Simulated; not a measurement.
Sg2+, 104 electrons, occupied as [Rn] 5f14 6d3 7s1. Method: Dirac Kohn-Sham, Slater X-alpha with alpha = 0.667, spin-unpolarised, spherical densities, point nucleus; open shells are shared between the two j in proportion to 2j + 1; computed with a radial shooting solver on a logarithmic mesh with Libxc functionals.

Spin-orbit splittings of the eigenvalues, e(l+1/2) - e(l-1/2), with zeta = 2 splitting/(2l+1) and mean radii in bohr:

| shell | occ. | splitting (eV) | zeta (eV) | <r> j=l-1/2 | <r> j=l+1/2 |
|---|---|---|---|---|---|
| 2p | 6 | 7988 | 5325 | 0.03521 | 0.04758 |
| 3p | 6 | 1908 | 1272 | 0.1092 | 0.1313 |
| 3d | 10 | 346.6 | 138.6 | 0.1122 | 0.1184 |
| 4p | 6 | 531.4 | 354.3 | 0.2488 | 0.2900 |
| 4d | 10 | 90.21 | 36.08 | 0.2822 | 0.2936 |
| 4f | 14 | 25.89 | 7.397 | 0.2739 | 0.2792 |
| 5p | 6 | 145.7 | 97.16 | 0.5174 | 0.6019 |
| 5d | 10 | 21.06 | 8.426 | 0.6470 | 0.6744 |
| 5f | 14 | 3.705 | 1.059 | 0.8533 | 0.8774 |
| 6p | 6 | 25.41 | 16.94 | 1.180 | 1.436 |
| 6d | 3 | 1.714 | 0.6855 | 2.009 | 2.137 |

The run behind this took 0.18 s of wall time on one thread (processor not recorded).
